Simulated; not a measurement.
Q: The mean radii <r> (bohr) of the occupied orbitals of an atom or ion are listed with their occupations. Calculated with a radial shooting solver on a logarithmic mesh with Libxc functionals: scalar-relativistic Kohn-Sham, LDA (Slater exchange, Perdew-Wang correlation), spin-polarised, spherical densities, finite nucleus; Fermi nuclear charge, rms radius of each element as measured or else 0.836 A^(1/3) + 0.57 fm.

| orbital | occ. | <r> |
|---|---|---|
| 1s up | 1 | 0.01505 |
| 1s down | 1 | 0.01505 |
| 2s up | 1 | 0.06310 |
| 2s down | 1 | 0.06308 |
| 2p up | 3 | 0.05777 |
| 2p down | 3 | 0.05775 |
| 3s up | 1 | 0.1587 |
| 3s down | 1 | 0.1587 |
| 3p up | 3 | 0.1599 |
| 3p down | 3 | 0.1600 |
| 3d up | 5 | 0.1436 |
| 3d down | 3 | 0.1437 |

Name the element and its charge. Open shells, if any, are filled with parallel spins first.

A: Z = 86, radon, charge +60: Rn60+ in [Ar] 3d8. The 1s radius gives Z: for a bare nucleus <r> = (2 gamma + 1)/(2Z) with gamma = sqrt(1 - (Z/c)^2), 0.01487 bohr for Z = 86, and screening makes it slightly larger (0.01505 here). The occupations add up to 26, and the charge is Z minus that.

Timing: the calculation behind this took 0.17 s of wall time on one thread (processor not recorded).
